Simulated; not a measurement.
Br₂Sn, charge +1, doublet, geometry from GFN2-xTB (such geometries of metal compounds can be far from the true shape) (a state made from the parent by changing its charge; the spin is typed, not shown lowest) (all electrons, no relativity).

The input:
Input:
```yaml
crystal:
  periodic: [false, false, false]
  atoms:
    - {symbol: Sn, position_ang: [-0.02282736, -0.00101572, 1.02101170]}
    - {symbol: Br, position_ang: [1.03639339, 1.68673076, -0.70481009]}
    - {symbol: Br, position_ang: [-1.00378288, -1.68527973, -0.75377805]}
basis:
  gaussian:
    orbitals: STO-3G
hamiltonian:
  xc: r2scan
total_charge: 1
magnetization: {spin_polarized: true, initial_magnetization: 1}
```

Q: Predict the <S^2> from the program with R2SCAN/STO-3G.

A: 0.755

Q: Estimate the total energy that R2SCAN/STO-3G returns for this input.

A: -11057.5366 Eh

Q: Give the number of basis functions at the level R2SCAN/STO-3G.

A: 63
